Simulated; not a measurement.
Ho III, 65 electrons, occupied as [Kr] 4d10 4f11 5s2 5p5 6s1 (not the ground configuration). Method: scalar-relativistic Kohn-Sham, PBE, spin-unpolarised, spherical densities, point nucleus; computed with a radial shooting solver on a logarithmic mesh with Libxc functionals.

Normalised radial functions P(r) = r R(r), r in bohr:

```
   r/bohr * 5s, o 5d (the largest magnitude, 1.03, reaches the edge; | marks zero, & curves that meet)
 0.000751                             o*
 0.001026                             o*
 0.001391                             o *
   0.0019                             o *
 0.002575                             o  *
 0.003517                             o  *
 0.004767                             o   *
 0.006512                             o   *
 0.008897                             o   *
  0.01206                             o   *
  0.01647                             o  *
  0.02232                             o*
   0.0305                           * |o
  0.04133                        *    |o
  0.05647                      *      | o
  0.07714                        *    |  o
   0.1046                             |*   o
   0.1428                             |    o  *
   0.1936                             |  o     *
   0.2645                            &|
   0.3584                *      o     |
   0.4896                 *   o       |
   0.6689                          o  |     *
   0.9066                             |     o                *
    1.239                             |              o           *
    1.679                             |                 *o
    2.293                             |      *         o
    3.108                             | *         o
    4.246                             *     o
      5.8                             * o
    7.861                             &
    10.74                             &
```

5s: eigenvalue -69.895 eV, 4 radial nodes at r = 0.0251, 0.0995, 0.260, 0.615 bohr, <r> = 1.26 bohr, 90 % of the charge inside 1.82 bohr. 5d (empty): eigenvalue -16.665 eV, 2 radial nodes at r = 0.242, 0.743 bohr, <r> = 2.27 bohr, 90 % of the charge inside 3.50 bohr.

The run behind this took 0.19 s of wall time on one thread (processor not recorded).
